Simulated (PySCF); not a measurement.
Finite-field polarisability of At²⁺ (astatine, charge +2)

[Xe] 4f14 5d10 6s2 6p3, high-spin 4S determinant. Computed with PySCF 2.14 in aug-cc-pVDZ-PP with ECP60MDF (5s4p3d, 32 functions), with a scalar-relativistic core potential. Frozen: 5s2 5p6 5d10. Energy changes in a uniform field (μhartree):

| axis | F (au) | HF | MP2 | CCSD | CCSD(T) |
| --- | --- | --- | --- | --- | --- |
| x | 0.0035 | -97.824 | -97.037 | -96.828 | -96.865 |
| x | 0.007 | -391.335 | -388.190 | -387.350 | -387.500 |

Question: Derive α along x at CCSD(T) from the two fields.

Answer: With ΔE = −αF²/2 − γF⁴/24, α = −(16 ΔE(F) − ΔE(2F))/(6F²) = 15.81 bohr³.

Question: And the mean polarisability at each level?

Answer: HF 15.97, MP2 15.84, CCSD 15.81, CCSD(T) 15.81 bohr³.

Spin-orbit coupling is strong in this species (close to jj coupling), so the high-spin LS determinant is a model state, not a physical level.

A double-zeta set is small for polarisabilities.
